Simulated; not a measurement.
Reactions of C₃H₆AlBr, SMILES `CC(Br)=[CH][AlH2]`.

Calculated with an electronic-structure code (gas phase, PBE0-D4/def2-TZVP geometries, no zero-point term in ΔE). CCSD(T)/CBS adds triple-zeta CCSD(T) − MP2 to the extrapolated MP2 energy (def2 sets, frozen cores). Double bonds are as drawn, so ΔE can hold a change between cis and trans. For Br, Ge outer-core shells are correlated without core-valence functions, which leaves a few kJ/mol of doubt a bond. Scalar relativity is left out up to krypton. Each species was taken in one conformer, which may not be the lowest.

(1) Order these by ΔE at CCSD(T)/CBS, lowest first. (Estimate.)
A. `C/C(Br)=[CH]\[AlH2]` + `CO[SiH2][AlH2]` → `[AlH2][O][SiH2][AlH2]` + `C/C=C(\C)Br`
B. `C/C(Br)=[CH]\[AlH2]` + `C[SiH2]N(C)C` → `C[SiH2][N](C)[AlH2]` + `C/C=C(\C)Br`
C. `C/C(Br)=[CH]\[AlH2]` + `CNC(C)=S` → `CC(=S)[NH][AlH2]` + `C/C=C(\C)Br`
D. `C/C(Br)=[CH]\[AlH2]` + `FC1C[SiH2]1` → `[AlH2][CH]1C[SiH2]1` + `C/C(Br)=C\F`
E. `C/C(Br)=[CH]\[AlH2]` + `C[BH][GeH2][CH3]` → `[CH3][GeH2][BH][AlH2]` + `C/C=C(\C)Br`

Largest T1 diagnostic: 0.017, for `CC(=S)[NH][AlH2]`.

## Answers

(1) A (-2.12 eV), B (-1.26 eV), C (-1.13 eV), D (-0.30 eV), E (+0.80 eV).

Wall times of runs on species here: PBE0-D4/def2-TZVP vibrational analysis (6 runs), 93 s to 3.6 min each. They ran on 2 to 4 threads of various AMD EPYC and Arm Neoverse processors (where recorded), plus one NVIDIA H100 GPU for one of the runs. Some shared hosts and GPUs; development build.
